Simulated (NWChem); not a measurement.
Species: CH$_{3}$ClN$_{2}$OSi; SMILES N[Si@]1(Cl)N=CO1

```xyz
9

N     -1.9554     0.2082    -0.1662
Si    -0.2960    -0.0669    -0.1201
Cl     0.6452     1.7443    -0.0852
N      0.3947    -1.3823    -1.0758
C      0.7390    -1.8455     0.0726
O      0.3727    -1.0956     1.1437
H     -2.3770     1.0968     0.0711
H     -2.6251    -0.5277    -0.3542
H      1.2920    -2.7746     0.2822
```
Atoms are numbered in this order, from 1.

All runs: NWChem. Coordinates come from a PBE0/def2-SVP optimisation. Atomic charges in e: unrestrained fits to the electrostatic potential beside Mulliken populations; buried atoms are poorly determined by the fit.

Task: Estimate the computed values for B3LYP/def2-SVP. Quantities: ESP N1; Mulliken N1; ESP Si2; Mulliken Si2; ESP Cl3; Mulliken Cl3; ESP N4; Mulliken N4; ESP C5; Mulliken C5; relative RMS misfit of the potential (%).

Result: 
```json
{
  "ESP N1": "-0.94",
  "Mulliken N1": "-0.33",
  "ESP Si2": "1.16",
  "Mulliken Si2": "0.72",
  "ESP Cl3": "-0.23",
  "Mulliken Cl3": "-0.22",
  "ESP N4": "-0.77",
  "Mulliken N4": "-0.35",
  "ESP C5": "0.60",
  "Mulliken C5": "0.26",
  "relative RMS misfit of the potential (%)": "23"
}
```
